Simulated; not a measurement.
Reaction (redistribution): `N[SiH2][CH2][GeH3]` + `OBF` → `O[SiH2][CH2][GeH3]` + `NBF`

Isolated molecules relaxed with PBE0-D4/def2-TZVP; ΔE leaves out vibrations. CCSD(T)/CBS adds triple-zeta CCSD(T) − MP2 to the extrapolated MP2 energy (def2 sets, frozen cores). This one scheme is used for every species. DFT in def2-TZVPP. For Ge outer-core shells are correlated without core-valence functions, which leaves a few kJ/mol of doubt a bond. Scalar relativity is left out up to krypton. Each species was taken in one conformer, which may not be the lowest.

```tsv
level	ΔE (kcal/mol)
PBE-D4	-6.1
PBE	-6.5
PBE0	-6.5
HF/def2-QZVPP	-7.0
```

**Question.** What does CCSD(T)/CBS give? (Best estimate.)

**Answer.** Computed: -6.3 kcal/mol. The listed levels differ from it by 0.2, -0.2, -0.2, -0.7 kcal/mol.

Largest T1 diagnostic among the species: 0.013.

In def2-TZVPP, CCSD(T) changes the Hartree–Fock value by +0.8 kcal/mol (the triples alone add +0.2 kcal/mol) and MP2 changes it by +0.8 kcal/mol.

CCSD(T)/CBS has its own doubt, a few kJ/mol and more with outer-core shells, so smaller differences from it don't rank the levels.

Wall-clock times of runs on species here (5 to 13 atoms): PBE-D4/def2-TZVPP single point (4 runs), 0.45 to 4.9 s each; CCSD(T)/def2-TZVPP single point (4 runs), 3.1 s to 6.7 min each. They ran on 2 to 4 threads of Arm Neoverse V2 (where recorded). Some hosts were shared, so the times are rough. The program was a development build.
